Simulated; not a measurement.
U XXIX, configuration [Kr] 4d10 4f14 5s2 5p1 7s1 (not the ground configuration). Method: Dirac Kohn-Sham, LDA (Slater exchange, Perdew-Wang correlation), spin-unpolarised, spherical densities, point nucleus; open shells are shared between the two j in proportion to 2j + 1; computed with a radial shooting solver on a logarithmic mesh with Libxc functionals.

X-ray form factor f0, the Fourier transform of the density (f0(0) = 64):

sin(theta)/lambda (1/angstrom),f0 (electrons)
0.05,63.839
0.1,63.369
0.15,62.625
0.2,61.656
0.25,60.513
0.3,59.239
0.4,56.411
0.5,53.281
0.6,49.887
0.8,42.740
1,36.073
1.25,29.190
1.5,23.953
2,17.592

Run time: the run behind this took 0.16 s (wall time) on one thread (processor not recorded).
